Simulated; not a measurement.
A set of 12 reactions (group exchange), with CCSD(T)/CBS values in kJ/mol:

```
                                                                             reaction      ΔE
                         `[Cl][InH][GeH3]` + `CCBr` → `[GeH3][CH2]CBr` + `[Cl][InH2]`    75.3
                    `CBOC=[Se]` + `[CH3][GaH][F]` → `C[BH][Ga]([CH3])[F]` + `OC=[Se]`   138.8
                            `O[SiH2]C#C[SiH3]` + `COCF` → `O[SiH2]OCF` + `CC#C[SiH3]`  -130.5
                       `CC[SiH](Cl)Cl` + `O[SiH2]CS` → `C[SiH](O)CS` + `C[SiH](Cl)Cl`   -57.9
                                           `C[BH][InH2]` + `C=O` → `CBC=O` + `[InH3]`    -7.2
                      `N[SiH2][SiH](O)S` + `CC(C)Cl` → `CC(Cl)[SiH2]N` + `C[SiH](O)S`   -46.0
`[CH3][Ga]([SH])[CH2]F` + `C[SiH2][SiH2]Cl` → `C[SiH2][SiH](C)Cl` + `F[CH2][GaH][SH]`   -10.8
                  `F[CH2][AlH2]` + `C[SiH](F)[GeH3]` → `F[SiH]([AlH2])[GeH3]` + `CCF`    10.8
                                `CC[Si]F` + `[BH2][AlH2]` → `CC[BH][AlH2]` + `F[SiH]`     6.0
              `N[SiH](O)[SiH2]F` + `C=NC(C)(F)F` → `C=N[SiH](N)O` + `CC(F)(F)[SiH2]F`   -58.0
                                    `CC[SiH](Cl)Cl` + `C=C` → `C=C[SiH](Cl)Cl` + `CC`    -4.5
                                    `C=C=C(F)BC` + `CN(C)C` → `CBN(C)C` + `C=C=C(C)F`  -146.5
```

Gas-phase electronic energies from the program, PBE0-D4/def2-TZVP geometries. CCSD(T)/CBS adds triple-zeta CCSD(T) − MP2 to the extrapolated MP2 energy (def2 sets, frozen cores). This one scheme is used for every species. Functionals use def2-TZVPP. B3LYP here is the variant with VWN-RPA as its local correlation; programs differ in this. Elements past krypton have def2 core potentials. For Br, Ga, Ge, In, Se outer-core shells are correlated without core-valence functions, which leaves a few kJ/mol of doubt a bond. Scalar relativity is left out up to krypton. Each species was taken in one conformer, which may not be the lowest.

Task: Give the mean, mean absolute and largest difference (level minus CCSD(T)/CBS, kJ/mol) for: PBE-D4, PBE0-D4, B3LYP-D4, B2PLYP, PBE, PBE0, B3LYP, MP2/def2-TZVPP, CCSD/def2-TZVPP, CCSD(T)/def2-TZVPP, HF/def2-QZVPP, SCS-MP2/def2-QZVPP, MP2/CBS(def2), CCSD/CBS(def2). (An estimate is asked.)

Result: The calculation gave: 
```csv
level,mean,mean absolute,largest
PBE-D4,0.5,6.7,17.2
PBE0-D4,-0.2,4.9,14.5
B3LYP-D4,-0.4,2.5,-9.2
B2PLYP,-0.4,2.1,-7.0
PBE,0.7,7.2,17.8
PBE0,0.0,5.3,14.9
B3LYP,-0.2,2.9,-9.5
MP2/def2-TZVPP,-0.5,3.0,6.9
CCSD/def2-TZVPP,-0.3,1.4,-3.9
CCSD(T)/def2-TZVPP,0.0,1.8,-5.3
HF/def2-QZVPP,-0.8,6.0,14.3
SCS-MP2/def2-QZVPP,-0.3,2.6,-6.9
MP2/CBS(def2),-0.5,3.4,7.8
CCSD/CBS(def2),-0.3,0.7,-2.4
```

The largest T1 diagnostic in the set is 0.017, for `CBOC=[Se]` (customary mark 0.02).

CCSD(T)/CBS is a level of theory with its own doubt, and the functionals carry their triple-zeta basis error, so these figures describe this set and don't rank the functionals.

Wall-clock times of runs on species here (3 to 15 atoms): PBE-D4/def2-TZVPP single point (47 runs), 0.4 to 11 s each on 2 to 4 threads, plus one NVIDIA H100 GPU for one of the runs; B3LYP-D4/def2-TZVPP single point (47 runs), 0.5 to 28 s each on 2 to 4 threads, plus one NVIDIA H100 GPU for one of the runs; PBE0-D4/def2-TZVP relaxation (47 runs), 2.7 s to 2.8 min each on 2 to 4 threads, plus one NVIDIA H100 GPU for 3 of the runs; PBE0-D4/def2-TZVP vibrational analysis (31 runs), 3.7 s to 7.8 min each on 2 to 4 threads, plus one NVIDIA H100 GPU for one of the runs. They ran on various AMD EPYC, Arm Neoverse and Intel Xeon processors (where recorded). Some hosts and some GPUs were shared with other jobs. The program was a development build.
